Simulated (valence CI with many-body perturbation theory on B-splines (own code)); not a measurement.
# Bk65+: calculated level list

Computed by configuration interaction combined with many-body perturbation theory (CI+MBPT): four valence electrons over a frozen Dirac-Fock core [Ar] 3d10, radial functions for each j: 11 s, 11 p, 9 d, 7 f, 5 g, 2 h, 1 i, with the one-electron correlation potential Σ1, the two-electron term Σ2, the three-electron term Σ3, Breit, model QED; selected CI, second order for the rest (own B-spline code, finite nucleus).

No measured spectrum was set against this ion. As an estimate, large intervals hold to a few tenths of a per cent, small ones and those within an open d or f shell to about a per cent.

Levels 1 to 45 of 71, with energies above the lowest level, (4s^2 4p1/2^2) J=0. "Leading %" is the weight of the configuration and term that name the level; weights of strongly mixed levels are sums over their largest components and can fall short. In the jj column 3d3/2^4 stands for four electrons in 3d with j = 3/2. Lifetimes count E1, E2, E3, M1 and M2 decay at the calculated energies, and are blank where another channel may lead or the interval is too uncertain; long ones can be off by a factor of two.

```csv
No.,Configuration,Term,J,E (eV),Leading %,Lifetime,g,Leading jj
1,4s2.4p2,3P,0,0.0,68,,,4s^2 4p1/2^2 (100 %)
2,4s2.4p2,3P,1,410.7,100,2.44 ns,1.492,4s^2 4p1/2 4p3/2 (100 %)
3,4s2.4p2,1D,2,416.8,65,20.3 ns,1.161,4s^2 4p1/2 4p3/2 (100 %)
4,4s.4p3,3P°,2,573.4,48,16.0 ps,1.512,4s 4p1/2^2 4p3/2 (99 %)
5,4s.4p3,3D°,1,594.4,30,260 fs,1.111,4s 4p1/2^2 4p3/2 (94 %)
6,4s2.4p.4d,3F°,2,647.3,75,21.1 ps,0.753,4s^2 4p1/2 4d3/2 (100 %)
7,4s2.4p.4d,3D°,1,675.9,49,74.2 fs,0.843,4s^2 4p1/2 4d3/2 (94 %)
8,4s2.4p.4d,3P°,2,745.3,47,852 fs,1.284,4s^2 4p1/2 4d5/2 (98 %)
9,4s2.4p.4d,3F°,3,746.9,49,1.10 ps,1.104,4s^2 4p1/2 4d5/2 (99 %)
10,4s.4p2.4d,3D,1,811.9,47,7.22 ps,0.463,4s 4p1/2^2 4d3/2 (100 %)
11,4s.4p2.4d,3D,2,817.9,30,7.22 ps,1.116,4s 4p1/2^2 4d3/2 (98 %)
12,4s2.4p2,3P,2,832.4,65,381 ps,1.318,4s^2 4p3/2^2 (99 %)
13,4s2.4p2,1S,0,845.9,67,564 ps,,4s^2 4p3/2^2 (99 %)
14,4s.4p2.4d,3D,3,905.8,37,1.06 ps,1.335,4s 4p1/2^2 4d5/2 (98 %)
15,4s.4p2.4d,3F,2,917.8,26,984 fs,1.035,4s 4p1/2^2 4d5/2 (98 %)
16,4s.4p3,3D°,2,976.9,49,622 fs,1.552,4s 4p1/2 4p3/2^2 (98 %)
17,4s.4p3,3D°,3,990.6,98,757 fs,1.319,4s 4p1/2 4p3/2^2 (98 %)
18,4s2.4p.4f,3G,3,998.4,73,1.33 ps,0.816,4s^2 4p1/2 4f5/2 (99 %)
19,4s.4p3,3P°,0,998.7,95,350 fs,,4s 4p1/2 4p3/2^2 (95 %)
20,4s2.4p.4f,3F,2,1007.9,46,1.38 ps,0.877,4s^2 4p1/2 4f5/2 (99 %)
21,4s.4p3,3P°,1,1010.6,41,201 fs,1.301,4s 4p1/2 4p3/2^2 (95 %)
22,4s.4p3,1D°,2,1012.1,70,148 fs,1.084,4s 4p1/2 4p3/2^2 (92 %)
23,4s.4p3,3S°,1,1014.5,34,116 fs,1.337,4s 4p1/2 4p3/2^2 (99 %)
24,4s2.4p.4f,3D,3,1030.1,52,1.85 ps,1.195,4s^2 4p1/2 4f7/2 (98 %)
25,4s2.4p.4f,3G,4,1030.5,42,2.41 ps,1.076,4s^2 4p1/2 4f7/2 (99 %)
26,4s2.4p.4d,3D°,2,1082.3,49,83.7 fs,1.051,4s^2 4p3/2 4d3/2 (91 %)
27,4s2.4p.4d,3F°,3,1084.3,49,125 fs,1.076,4s^2 4p3/2 4d3/2 (97 %)
28,4s2.4p.4d,3P°,0,1085.1,95,104 fs,,4s^2 4p3/2 4d3/2 (95 %)
29,4s2.4p.4d,3P°,1,1085.1,54,98.8 fs,1.093,4s^2 4p3/2 4d3/2 (95 %)
30,4s2.4p.4d,3F°,4,1150.1,99,1.27 ns,1.241,4s^2 4p3/2 4d5/2 (99 %)
31,4s2.4p.4d,3P°,2,1158.5,44,1.41 ps,1.223,4s^2 4p3/2 4d5/2 (98 %)
32,4s.4p2.4f,3F°,2,1164.2,45,974 fs,0.643,4s 4p1/2^2 4f5/2 (99 %)
33,4s.4p2.4f,3F°,3,1166.1,29,1.20 ps,1.059,4s 4p1/2^2 4f5/2 (97 %)
34,4p4,3P,2,1173.4,58,180 fs,1.305,4p1/2^2 4p3/2^2 (87 %)
35,4s2.4p.4d,3D°,3,1175.3,64,476 fs,1.209,4s^2 4p3/2 4d5/2 (96 %)
36,4s2.4p.4d,1P°,1,1180.4,62,725 fs,1.070,4s^2 4p3/2 4d5/2 (98 %)
37,4p4,1S,0,1185.7,56,184 fs,,4p1/2^2 4p3/2^2 (86 %)
38,4s.4p2.4f,3F°,4,1192.4,39,2.10 ps,1.251,4s 4p1/2^2 4f7/2 (99 %)
39,4s.4p2.4f,3G°,3,1197.9,25,1.85 ps,1.010,4s 4p1/2^2 4f7/2 (98 %)
40,4s.4p2.4d,5D,0,1209.0,80,1.64 ps,,4s 4p1/2 4p3/2 4d3/2 (94 %)
41,4s.4p2.4d,5D,1,1209.1,50,4.58 ps,1.117,4s 4p1/2 4p3/2 4d3/2 (100 %)
42,4s.4p2.4d,5F,2,1209.9,43,818 fs,1.073,4s 4p1/2 4p3/2 4d3/2 (95 %)
43,4s.4p2.4d,5F,3,1214.1,42,3.33 ps,1.122,4s 4p1/2 4p3/2 4d3/2 (98 %)
44,4s.4p2.4d,3G,4,1226.6,33,11.1 ps,1.149,4s 4p1/2 4p3/2 4d3/2 (97 %)
45,4s.4p2.4d,3F,2,1237.1,63,191 fs,0.924,4s 4p1/2 4p3/2 4d3/2 (95 %)
```

The ionisation energy to 4s2.4p 2P°_1/2 of the next ion comes out as 4945.3 eV (NIST: 4940 ± 30 eV (theoretical)). All 71 levels together are meant to be complete up to 1377.8 eV.

The run behind this needed 2.9 min of wall time on one thread of Arm Neoverse V2. The host was shared, so the time is rough.
